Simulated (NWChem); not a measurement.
|  | SMILES | formula | geometry optimised at |
|---|---|---|---|
| A | [NH2][Cr](=[O])(=[S])[Cl] | CrNH2SOCl | PBE0/def2-SVP |
| B | N[SiH2]O | SiNH5O | PBE0/def2-SVP |
| C | [Br][SnH3] | SnH3Br | PBE0/def2-SVP |
| D | [NH2][SnH2][Cl] | SnNH4Cl | PBE0/def2-SVP |

Question: Rank by dipole moment, lowest first, as NWChem gives it at BP86/def2-SVP; def2 core potentials past Kr. Flexible species stand in one conformer each, which need not be the lowest.

Answer: B (0.57 D), D (1.83 D), C (2.24 D), A (3.69 D)
